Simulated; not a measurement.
Neutral neptunium, configuration [Rn] 5f4 6d1 7s2.

Method: scalar-relativistic Kohn-Sham, OLYP, spin-polarised, spherical densities, finite nucleus; open shells are filled with parallel spins first (spin-orbit coupling, left out, can overturn this in heavy ions); Fermi nuclear charge, rms radius 5.7436 fm; computed with a radial shooting solver on a logarithmic mesh with Libxc functionals.

Energy parts (eV):
part                       energy
total                  -782535.91
kinetic                 923131.16
electron-nucleus      -1983285.15
Hartree                 290968.41
exchange-correlation    -13350.33

Orbitals (lengths in bohr, moments of r in powers of bohr):
orbital	occ.	eigenvalue (eV)	<r^4>	<1/r>
1s up	1	-119012.2	1.851e-07	125.0
1s down	1	-119012.2	1.851e-07	125.0
2s up	1	-22358.44	0.00002520	29.47
2s down	1	-22358.41	0.00002520	29.47
2p up	3	-18522.00	0.00002316	24.49
2p down	3	-18521.98	0.00002316	24.49
3s up	1	-5668.810	0.0008879	10.86
3s down	1	-5668.408	0.0008878	10.86
3p up	3	-4605.927	0.001066	9.459
3p down	3	-4605.508	0.001066	9.459
3d up	5	-3696.392	0.0008234	8.767
3d down	5	-3696.059	0.0008233	8.768
4s up	1	-1455.190	0.01783	4.745
4s down	1	-1454.906	0.01783	4.744
4p up	3	-1107.758	0.02487	4.165
4p down	3	-1107.511	0.02486	4.165
4d up	5	-762.6230	0.03112	3.764
4d down	5	-762.3510	0.03109	3.763
4f up	7	-398.5307	0.03521	3.422
4f down	7	-398.1195	0.03511	3.423
5s up	1	-326.3574	0.3180	2.147
5s down	1	-325.0264	0.3156	2.151
5p up	3	-218.3553	0.5258	1.849
5p down	3	-216.5973	0.5205	1.855
5d up	5	-105.7976	1.072	1.537
5d down	5	-103.5501	1.061	1.543
5f up	4	-5.2903	13.22	0.9708
5f down	0	-2.8121	18.67	0.9559
6s up	1	-50.8947	7.520	0.9211
6s down	1	-48.3063	7.712	0.9151
6p up	3	-24.7858	18.55	0.7315
6p down	3	-22.6544	19.56	0.7224
6d up	1	-2.4315	289.4	0.4204
6d down	0	-1.3429	675.1	0.3735
7s up	1	-4.2128	506.1	0.3187
7s down	1	-3.5315	680.1	0.2967

The highest occupied level is 6d up at -2.431 eV. The configuration is held as typed, so some empty levels lie below it. For comparison, the ionisation energy in NIST's Atomic Spectra Database is 6.266 eV (measured). In exact Kohn-Sham theory the highest level is minus the ionisation energy, but local and semilocal functionals leave it too shallow, through self-interaction and a potential that decays too fast; potentials with the right tail come closer. The electron density at the nucleus is 7.471e+06 e/bohr^3 (large components only).

Run time: the calculation behind this took 0.47 s (wall time) on one thread (processor not recorded).
